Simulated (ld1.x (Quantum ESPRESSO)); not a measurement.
# Pt: TM pseudisation with revPBE, scalar-relativistic reference atom.

Pt (Z = 78), norm-conserving Troullier–Martins (Kleinman–Bylander form), made with ld1.x (Quantum ESPRESSO) 7.5 (revPBE, scalar-relativistic). Core [Kr] 4d10 4f14, reference 5s2 5p6 5d9 6s1 6p0. Waves: 5s (bound): rc 1.15 bohr; 5p (bound): rc 1.50 bohr; 5d (bound): rc 2.10 bohr. Local part: the d channel. Core correction: a·sin(br)/r model core inside 0.95 bohr.

Occupied shells without a wave of their own: 6s. They enter only through the test configuration that unscreens the potential, and ld1.x also counts them in the model core charge.

**Question.** Is a potential produced?

**Answer.** No. ld1.x (Quantum ESPRESSO) 7.5 stopped with "run_pseudo: Errors in PS-KS equation": the pseudo-atom solver did not find the valence states with the expected number of nodes, which is the usual sign of a ghost state. Before that it printed "Warning: n=2, l=0 expected 1 nodes, found 2".

Cost: the calculation behind this lasted 1 s of wall time on one thread (processor not recorded).
